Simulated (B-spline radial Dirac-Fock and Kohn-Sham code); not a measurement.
**X-ray scattering factor of Hs⁶⁸⁺**

System: hassium as Hs⁶⁸⁺, configuration 1s2 2s2 2p6 3s2 3p6 3d10 4s2 4p6 4d4 (predicted ground configuration).

Input file task.json (cfg lists n, l and occupation; rrms is the nuclear radius in fm):

```json
{"items": [{
  "Z": 108,
  "q": 68,
  "cfg": [[1, 0, 2], [2, 0, 2], [2, 1, 6], [3, 0, 2], [3, 1, 6], [3, 2, 10], [4, 0, 2], [4, 1, 6], [4, 2, 4]],
  "A": 269,
  "rrms": 5.9666,
  "do": ["scatter"],
  "s": [0.0, 0.05, 0.1, 0.15, 0.2, 0.25, 0.3, 0.35, 0.4, 0.45, 0.5, 0.6, 0.7, 0.8, 0.9, 1.0, 1.1, 1.2, 1.4, 1.6, 1.8, 2.0, 2.5, 3.0, 3.5, 4.0, 5.0, 6.0],
  "pz": [0, 0.1, 0.15, 0.21, 0.31, 0.45, 0.66, 0.97, 1.4, 2.1, 3.0, 4.4, 6.4, 9.4, 14.0, 20.0, 29.0, 42.0, 62.0, 90.0, 130.0],
  "hv_scatter": [1000, 2000, 5000, 8047.8, 10000, 100000, 500000, 1000000]
}]}
```

Launch: `python xray_run.py task.json out`

Level of theory: configuration-average Dirac-Fock orbitals; a radial B-spline solver. f₀ is the Fourier transform of the spherical electron density, S the Waller-Hartree incoherent function, and s = sin θ/λ. The electron scattering factor follows from the Mott-Bethe formula f_e = 0.023934 Å⁻¹·(Z − f₀)/s².

| s (Å⁻¹) | f₀ | S | f_e (Å) |
| --- | --- | --- | --- |
| 0 | 40.000 | 0.000 | – |
| 0.05 | 39.980 | 0.018 | 651.198 |
| 0.1 | 39.920 | 0.073 | 162.944 |
| 0.15 | 39.819 | 0.164 | 72.526 |
| 0.2 | 39.680 | 0.291 | 40.879 |
| 0.25 | 39.502 | 0.451 | 26.231 |
| 0.3 | 39.286 | 0.645 | 18.273 |
| 0.35 | 39.033 | 0.869 | 13.475 |
| 0.4 | 38.745 | 1.124 | 10.360 |
| 0.45 | 38.423 | 1.406 | 8.223 |
| 0.5 | 38.069 | 1.713 | 6.695 |
| 0.6 | 37.270 | 2.395 | 4.702 |
| 0.7 | 36.363 | 3.151 | 3.499 |
| 0.8 | 35.364 | 3.963 | 2.716 |
| 0.9 | 34.291 | 4.813 | 2.178 |
| 1 | 33.161 | 5.685 | 1.791 |
| 1.1 | 31.992 | 6.565 | 1.503 |
| 1.2 | 30.800 | 7.444 | 1.283 |
| 1.4 | 28.410 | 9.165 | 0.972 |
| 1.6 | 26.100 | 10.807 | 0.766 |
| 1.8 | 23.947 | 12.358 | 0.621 |
| 2 | 22.000 | 13.816 | 0.515 |
| 2.5 | 18.107 | 17.071 | 0.344 |
| 3 | 15.370 | 19.765 | 0.246 |
| 3.5 | 13.319 | 21.955 | 0.185 |
| 4 | 11.603 | 23.777 | 0.144 |
| 5 | 8.762 | 26.774 | 0.095 |
| 6 | 6.790 | 29.197 | 0.067 |

f₀ starts at the number of electrons, 40, and has fallen to half at s ≈ 2.26 Å⁻¹. The sum of ⟨r²⟩ over the electrons is 1.093 bohr². For an ion f_e diverges as s goes to zero, because of the net charge.

Values without a named source are computed, but for edge energies of neutral atoms, which are taken from tables.
